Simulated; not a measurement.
All-electron atom: Pu XV in [Hg]. Calculated with a radial shooting solver on a logarithmic mesh with Libxc functionals: scalar-relativistic Kohn-Sham, SCAN, spin-polarised, spherical densities, finite nucleus; meta-GGA in the generalised Kohn-Sham scheme; Fermi nuclear charge, rms radius 5.8948 fm.

Unscreened Slater integrals over Kohn-Sham orbitals (hartree). They are taken over the spin-up orbitals.

\begin{tabular}{lr}
integral & value \\ \hline
F0(6s,6s) & 0.73458 \\
F0(6s,5d) & 0.84595 \\
G2(6s,5d) & 0.14822 \\
F0(6s,5p) & 0.86888 \\
G1(6s,5p) & 0.087221 \\
F0(5d,5d) & 1.1178 \\
F2(5d,5d) & 0.59633 \\
F4(5d,5d) & 0.40929 \\
F0(5d,5p) & 1.1837 \\
F2(5d,5p) & 0.62525 \\
G1(5d,5p) & 0.78279 \\
G3(5d,5p) & 0.49662 \\
F0(5p,5p) & 1.2672 \\
F2(5p,5p) & 0.68597 \\
\end{tabular}

Time and hardware: the calculation behind this needed 0.28 s of wall time on one thread (processor not recorded).
